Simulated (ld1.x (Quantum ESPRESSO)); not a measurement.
Building the TM potential for Ag (Wu–Cohen, scalar-relativistic).

* Element: Ag (Z = 47)
* Generator: ld1.x (Quantum ESPRESSO) 7.5
* Type: norm-conserving Troullier–Martins (Kleinman–Bylander form)
* Functional: Wu–Cohen
* Relativity: scalar-relativistic
* Frozen core: [Kr]
* Valence charge: 11
* Reference configuration: 4d10 5s1 5p0
* Partial waves: 5s (bound): rc 2.10 bohr; 5p (bound, empty): rc 4.05 bohr; 4d (bound): rc 2.00 bohr
* Local potential: all-electron potential smoothed inside 3.45 bohr (lloc = -1)
* Core correction: Bessel-smoothed model core, default radius (core density twice the valence density)

Question: Estimate the cutoffs (Ry, on a coarse ladder) from which the occupation-weighted sum of valence levels, in a spherical-Bessel basis at the reference potential, stays within 10 and 1 mRy of its value at 400 Ry.

Answer: 55 Ry and 90 Ry.

Question: What does a ghost test show?

Answer: No extra level below or beside the all-electron valence levels (s, p, d, f tested).

Question: Which valence shell sets the plane-wave cutoff?

Answer: 4d: its level needs 55 Ry to come within 1 mRy, against 18 Ry for 5s.

Question: Tests: 4d10 5s0 5p0; 4d9 5s0 5p0; 4d8 5s0 5p0; 4d9 5s2 5p0; 4d10 5s0.5 5p0; 4d10 5s0 5p1; 4d9 5s1 5p1. Which has the largest error in its energy relative to the reference configuration, and how large is it?

Answer: 4d8 5s0 5p0, with -763 meV (all-electron minus pseudo) on +66.06 eV.

The calculation behind this took 1.5 s of wall time on one thread (processor not recorded).
